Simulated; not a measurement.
All-electron atom: the radium ion Ra3+ in [Hg] 6p5 (the NIST ground configuration). All-electron calculation, Dirac Kohn-Sham, PBE, spin-unpolarised, spherical densities, finite nucleus; open shells fill j = l - 1/2 first; Fermi nuclear charge, rms radius 5.7211 fm. Program: a radial shooting solver on a logarithmic mesh with Libxc functionals. Some entries of the table are withheld. Estimate them.

orbital,occ.,eigenvalue (Ry),<r^2> (bohr^2),<r> (bohr)
1s1/2,2,-7638.315,0.0002965,0.01457
2s1/2,2,-1403.888,0.004399,0.06046
2p1/2,2,-1352.818,0.003056,0.04921
2p3/2,4,-1126.812,0.004227,0.05890
3s1/2,2,(1),0.02844,0.1572
3p1/2,2,-326.1082,0.02565,0.1480
3p3/2,4,-274.6646,0.03185,0.1655
3d3/2,4,-236.6010,0.02404,0.1431
3d5/2,6,-225.9313,0.02571,0.1484
4s1/2,2,-87.07377,0.1335,0.3438
4p1/2,2,-76.63077,0.1340,0.3429
4p3/2,4,-63.53476,0.1628,0.3785
4d3/2,4,(2),0.1647,(3)
4d5/2,6,(4),0.1741,(5)
4f5/2,6,-22.06345,0.1748,(6)
4f7/2,8,-21.45842,0.1798,(7)
5s1/2,2,-19.49666,0.6001,0.7325
5p1/2,2,-15.60720,0.6626,0.7679
5p3/2,4,-12.73340,0.8094,0.8489
5d3/2,4,-7.07068,1.087,0.9771
5d5/2,6,-6.66131,1.156,1.008
6s1/2,2,-4.25458,3.038,(8)
6p1/2,2,-3.19058,3.835,1.851
6p3/2,3,-2.73357,4.742,2.059

Answer. 
(1) 3s1/2 eigenvalue (Ry): -349.5214
(2) 4d3/2 eigenvalue (Ry): -46.62657
(3) 4d3/2 <r> (bohr): 0.3778
(4) 4d5/2 eigenvalue (Ry): -44.19333
(5) 4d5/2 <r> (bohr): 0.3888
(6) 4f5/2 <r> (bohr): 0.3850
(7) 4f7/2 <r> (bohr): 0.3906
(8) 6s1/2 <r> (bohr): 1.651

Cost: the calculation behind this took 0.24 s on one thread of Intel Xeon Platinum 8259CL. The host was shared with other jobs, which can slow a run.
